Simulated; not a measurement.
Values are calculated unless marked as measured or tabulated.
Problem. Code: a radial shooting solver on a logarithmic mesh with Libxc functionals. Model: Dirac Kohn-Sham, PBE, spin-unpolarised, spherical densities, finite nucleus; open shells fill j = l - 1/2 first; Fermi nuclear charge, rms radius of each element as measured or else 0.836 A^(1/3) + 0.57 fm. Each species is in its NIST ground configuration. Rank Fr+, Cs+, Rb+, Li+, K+ by radius at which the density is 0.001 e/bohr^3 (bohr), largest first.

Solution. Fr+ 4.22, Cs+ 4.04, Rb+ 3.64, K+ 3.31, Li+ 1.86.

Time and hardware: 10 timed runs behind this took 0.02 to 0.2 s of wall time each (median 0.11 s), on one thread (processor not recorded).
